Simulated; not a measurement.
Input (LC-wPBE/def2-TZVPD):

Input:
```yaml
crystal:
  periodic: [false, false, false]
  atoms:
    - {symbol: I, position_ang: [-0.00000000, -0.00000000, -1.97439756]}
    - {symbol: B, position_ang: [0.00000000, 0.00000000, 0.00000000]}
    - {symbol: I, position_ang: [0.00000000, 0.00000000, 1.97439756]}
basis:
  gaussian:
    orbitals: def2-TZVPD
hamiltonian:
  xc: {name: LC-wPBE}
total_charge: 1
output: {forces: true}
```

Output:

```
WARN dft: RAYON_NUM_THREADS=1 ignored (pool sized by the plan → 1); use --threads N
Functional definition: LC-wPBE
integrals: 0.08 GiB planned
993 factors; their error is unknown
integrals: 0.12 GiB planned
390 factors; integrals over basis functions are off by at most 1.6e-4 eV
mean field: 0.68 GiB planned
mean field evaluation 1: about -16871.5162 eV, gradient 1.3e1 eV
mean field evaluation 2: about -16871.8390 eV, gradient 7.9e0 eV
mean field evaluation 4: about -16871.9190 eV, gradient 8.6e-1 eV
mean field evaluation 8: about -16871.9018 eV, gradient 2.1e-1 eV
mean field evaluation 16: about -16871.9019 eV, gradient 6.4e-5 eV
mean field -16871.90185110 eV, -620.0309568421 hartree, gradient 6.4e-5 eV, S^2 0.000000; 0 other end points of the search recorded, 0 dependent functions left out
the calculation of the forces begins
reference -16871.90185111 eV, -620.0309568423 hartree; 27, 27 occupied and 128, 128 virtual orbitals, 993 factors
Total energy: -16871.90185111 eV, -620.0309568423 hartree
Atom 0 at    -0.000000    -0.000000    -1.974398 Å, force     0.000000     0.000000     0.499079 eV/Å
Atom 1 at     0.000000     0.000000     0.000000 Å, force    -0.000000     0.000000     0.000000 eV/Å
Atom 2 at     0.000000     0.000000     1.974398 Å, force     0.000000    -0.000000    -0.499079 eV/Å
Dipole moment:    -0.000000    -0.000000     0.000000 e Å
```
